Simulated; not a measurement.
Re, configuration [Xe] 4f14 5d5 6s2.

All-electron calculation, scalar-relativistic Kohn-Sham, PBE, spin-polarised, spherical densities, finite nucleus; open shells are filled with parallel spins first (spin-orbit coupling, left out, can overturn this in heavy ions); Fermi nuclear charge, rms radius 5.3698 fm. Program: a radial shooting solver on a logarithmic mesh with Libxc functionals.

Energy parts (hartree):
part                       energy
total                 -16689.5699
kinetic                18436.0340
electron-nucleus      -41308.3965
Hartree                 6513.2964
exchange-correlation    -330.5039

Orbitals (lengths in bohr, moments of r in powers of bohr; r(max) is where P^2 peaks):
\begin{tabular}{lrrrrr}
orbital & occ. & eigenvalue (hartree) & <1/r> & r(max) & <r^2> \\ \hline
1s down & 1 & -2632.572 & 88.72 & 0.01124 & 0.0004480 \\
1s up & 1 & -2632.572 & 88.72 & 0.01124 & 0.0004480 \\
2s up & 1 & -456.4549 & 20.76 & 0.06453 & 0.006877 \\
2s down & 1 & -456.4463 & 20.76 & 0.06453 & 0.006877 \\
2p up & 3 & -398.4391 & 18.75 & 0.05303 & 0.005708 \\
2p down & 3 & -398.4323 & 18.75 & 0.05303 & 0.005708 \\
3s up & 1 & -105.6645 & 7.691 & 0.1820 & 0.04457 \\
3s down & 1 & -105.6620 & 7.691 & 0.1820 & 0.04457 \\
3p up & 3 & -88.54927 & 7.086 & 0.1803 & 0.04540 \\
3p down & 3 & -88.54639 & 7.086 & 0.1803 & 0.04539 \\
3d up & 5 & -69.12029 & 6.690 & 0.1469 & 0.03764 \\
3d down & 5 & -69.11461 & 6.690 & 0.1469 & 0.03764 \\
4s up & 1 & -22.03825 & 3.274 & 0.4126 & 0.2191 \\
4s down & 1 & -22.03057 & 3.273 & 0.4126 & 0.2191 \\
4p up & 3 & -16.42219 & 2.971 & 0.4330 & 0.2497 \\
4p down & 3 & -16.41510 & 2.971 & 0.4330 & 0.2497 \\
4d up & 5 & -9.36881 & 2.647 & 0.4432 & 0.2897 \\
4d down & 5 & -9.36042 & 2.648 & 0.4433 & 0.2893 \\
5s up & 1 & -3.14889 & 1.288 & 0.9398 & 1.214 \\
5s down & 1 & -3.07414 & 1.300 & 0.9351 & 1.196 \\
5p up & 3 & -1.75661 & 1.083 & 1.064 & 1.669 \\
5p down & 3 & -1.65858 & 1.096 & 1.056 & 1.642 \\
4f up & 7 & -1.54430 & 2.159 & 0.4169 & 0.4234 \\
4f down & 7 & -1.52762 & 2.168 & 0.4168 & 0.4152 \\
6s up & 1 & -0.24102 & 0.4248 & 2.518 & 10.22 \\
5d up & 5 & -0.23531 & 0.6948 & 1.426 & 4.335 \\
6s down & 1 & -0.17662 & 0.3886 & 2.658 & 12.25 \\
5d down & 0 & -0.12576 & 0.6657 & 1.418 & 5.247 \\
\end{tabular}

The highest occupied level is 6s down at -4.806 eV. The electron density at the nucleus is 1.649e+06 e/bohr^3 (large components only). Summed over all electrons, <r^2> = 67.98 bohr^2, which gives a Langevin (diamagnetic) susceptibility term of -53.8 x 10^-6 cm^3/mol. Spin moment in Bohr magnetons: 5.

The run behind this took 0.32 s on one thread (processor not recorded).
